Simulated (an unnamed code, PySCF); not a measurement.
Pulling on the N3–H4 bond in GeH3N (SMILES [NH2][GeH]) (multiplicity 1 held, fragments rigid). Energies count from the point at 1.008 Å.
Geometry at that point (charge 0, multiplicity 1):
```xyz
5

Ge    -0.1424     0.2401     0.3120
H     -0.5005     1.3459    -0.7974
N      0.5161    -0.9212    -0.9385
H      0.5585    -0.7543    -1.9320
H      0.8851    -1.8250    -0.6851
```

R- and RO- levels are restricted; in cc, def2 and unpolarised 6-31G sets they are followed outwards from rest. Active spaces are followed from a long bond inwards. Left out are points that failed, MP2 points that dive below the minimum, coupled-cluster points behind a jump of the amplitudes or a sharp parting from full CI or MRCI, small-basis points behind a change of solution, and semi-empirical points at long bonds. Of the coupled-cluster curves, these end over 12 kcal/mol above U-CCSD(T), on another limit or by the restricted method's failure: R-CCSD/cc-pVTZ. Levels need not reach the same state.

Cores are frozen in the correlated methods. Filled d and f shells under p-block atoms count as core. Rows in LANL2DZ carry no dispersion term and start afresh at each structure. LANL2DZ brings its own core potentials from Na on.

Run with the unnamed code; PySCF for LANL2DZ rows. Values without a source in brackets are computed.

Energies in kcal/mol.

```
R (Å)  R-BP86/LANL2DZ  R-r2SCAN/cc-pVTZ  R-CCSD/cc-pVTZ  FIC-MRCISD+Q on CASSCF(2,2)/cc-pVTZ
-----  --------------  ----------------  --------------  -----------------------------------
0.807            39.5              33.7            33.4                                 33.6
0.907               …               6.6             6.4                                  6.5
1.008             0.0               0.0             0.0                                  0.0
1.109             2.8               4.3             4.7                                  4.5
1.210               …              14.1            15.0                                 14.6
1.361               …              32.9            34.5                                 33.8
1.512            47.1              52.1            54.5                                 53.2
1.765            73.6              79.6            83.0                                 80.0
2.017            93.7             100.1           103.5                                 97.8
2.319           110.6             117.0           118.7                                109.1
2.722           124.5             131.1           128.8                                115.0
3.227        left out             140.7           133.8                                116.9
```

Q: Some entries are withheld; supply them.

A: 
- 1.361, R-BP86/LANL2DZ: 28.9
- 1.210, R-BP86/LANL2DZ: 11.4
- 0.907, R-BP86/LANL2DZ: 8.9

Doubts at one or more of the structures used: a restricted determinant that unrestricted orbitals would lower (R-r2SCAN/cc-pVTZ, R-CCSD/cc-pVTZ); other coupled-cluster roots lie near (R-CCSD/cc-pVTZ); T1 above 0.05 (R-CCSD/cc-pVTZ).
